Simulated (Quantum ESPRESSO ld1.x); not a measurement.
Species: Po. Configuration: [Hg] 6p4. Calculated with ld1.x of Quantum ESPRESSO 7.5: non-relativistic Kohn-Sham, revPBE, spin-unpolarised, spherical densities, point nucleus; relativity is left out, which matters for an element this heavy.

Normalised radial functions P(r) = r R(r), r in bohr:

r	4d	4f	5p
0.001499	0.0001	0.0000	0.0029
0.001745	0.0001	0.0000	0.0038
0.002048	0.0001	0.0000	0.0052
0.002384	0.0002	0.0000	0.0070
0.002776	0.0003	0.0000	0.0093
0.003231	0.0005	0.0000	0.0123
0.003762	0.0008	0.0000	0.0163
0.00438	0.0012	0.0000	0.0215
0.005139	0.0019	0.0000	0.0287
0.005983	0.0030	0.0000	0.0375
0.006965	0.0046	0.0000	0.0488
0.008109	0.0070	0.0001	0.0629
0.00944	0.0106	0.0001	0.0805
0.01108	0.0164	0.0003	0.1031
0.0129	0.0246	0.0005	0.1290
0.01501	0.0366	0.0008	0.1590
0.01748	0.0540	0.0014	0.1928
0.02035	0.0788	0.0024	0.2289
0.02388	0.1156	0.0043	0.2669
0.0278	0.1640	0.0074	0.2990
0.03236	0.2285	0.0124	0.3217
0.03767	0.3122	0.0206	0.3279
0.04386	0.4166	0.0337	0.3099
0.05147	0.5476	0.0555	0.2563
0.05992	0.6863	0.0875	0.1675
0.06975	0.8266	0.1350	0.0425
0.0812	0.9482	0.2033	-0.1090
0.09453	1.0228	0.2980	-0.2660
0.1101	1.0165	0.4239	-0.3964
0.1291	0.8860	0.5925	-0.4629
0.1503	0.6215	0.7840	-0.4229
0.175	0.2212	0.9959	-0.2661
0.2038	-0.2802	1.2098	-0.0094
0.2372	-0.8143	1.4007	0.2914
0.2784	-1.3128	1.5455	0.5611
0.3241	-1.6334	1.6031	0.6770
0.3773	-1.7467	1.5675	0.5925
0.4392	-1.6480	1.4401	0.3036
0.5113	-1.3848	1.2388	-0.1284
0.6	-1.0186	0.9801	-0.6180
0.6985	-0.6740	0.7266	-0.9936
0.8132	-0.3934	0.4965	-1.1954
0.9467	-0.2001	0.3099	-1.1966
1.102	-0.0874	0.1748	-1.0334
1.293	-0.0304	0.0848	-0.7668
1.506	-0.0091	0.0375	-0.5060
1.753	-0.0022	0.0144	-0.2932
2.04	-0.0004	0.0047	-0.1484
2.375	-0.0001	0.0013	-0.0648
2.765	0.0000	0.0003	-0.0240
3.245	0.0000	0.0000	-0.0069
3.778	0.0000	0.0000	-0.0017
4.398	0.0000	0.0000	-0.0003
5.12	0.0000	0.0000	0.0000
5.961	0.0000	0.0000	0.0000
6.995	0.0000	0.0000	0.0000
8.143	0.0000	0.0000	0.0000
9.48	0.0000	0.0000	0.0000

4d: eigenvalue -467.43 eV, 1 radial node at r = 0.188 bohr, <r> = 0.417 bohr, 90 % of the charge inside 0.618 bohr. 4f: eigenvalue -195.70 eV, 0 radial nodes, <r> = 0.420 bohr, 90 % of the charge inside 0.660 bohr. 5p: eigenvalue -99.446 eV, 3 radial nodes at r = 0.0729, 0.205, 0.490 bohr, <r> = 0.961 bohr, 90 % of the charge inside 1.38 bohr.

Timing: the calculation behind this took 0.67 s (wall time) on one thread (processor not recorded).
